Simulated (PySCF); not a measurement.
Ligand exchange on a metal centre used in film growth or etching (Mo F-CH3). All species are isolated molecules in the gas phase. One relaxed conformer stands for each flexible species; it need not be the lowest.

Level of theory: TPSSh-D3(BJ)/def2-TZVP // BP86-D3(BJ)/def2-SVP in PySCF 2.14.0. 

| species | mean distance from the central atom to its bonded neighbours (Å) | charge on the central atom (Mulliken) (e) | HOMO (eV) | HOMO–LUMO gap (eV) |
|---|---|---|---|---|
| 0 of 6 F replaced by CH3 ([Mo(F)6]) | 1.843 | 2.04 | -11.66 | 5.42 |
| 1 of 6 F replaced by CH3 ([Mo(F)5(CH3)]) | 1.905 | 1.70 | ___ | 3.51 |
| 2 of 6 F replaced by CH3 ([Mo(F)4(CH3)2]) | 1.963 | 1.47 | -8.09 | 3.34 |
| 3 of 6 F replaced by CH3 | ___ | 1.33 | -7.82 | 3.86 |
| 5 of 6 F replaced by CH3 ([Mo(F)(CH3)5]) | 2.112 | 0.96 | ___ | 3.77 |
| 6 of 6 F replaced by CH3 | 2.159 | ___ | ___ | ___ |

### Question
Complete the blanks.

### Answer

- 1 of 6 F replaced by CH3 ([Mo(F)5(CH3)]), HOMO (eV): -8.93
- 3 of 6 F replaced by CH3, mean distance from the central atom to its bonded neighbours (Å): 2.015
- 5 of 6 F replaced by CH3 ([Mo(F)(CH3)5]), HOMO (eV): -6.79
- 6 of 6 F replaced by CH3, charge on the central atom (Mulliken) (e): 0.82
- 6 of 6 F replaced by CH3, HOMO (eV): -6.36
- 6 of 6 F replaced by CH3, HOMO–LUMO gap (eV): 3.76
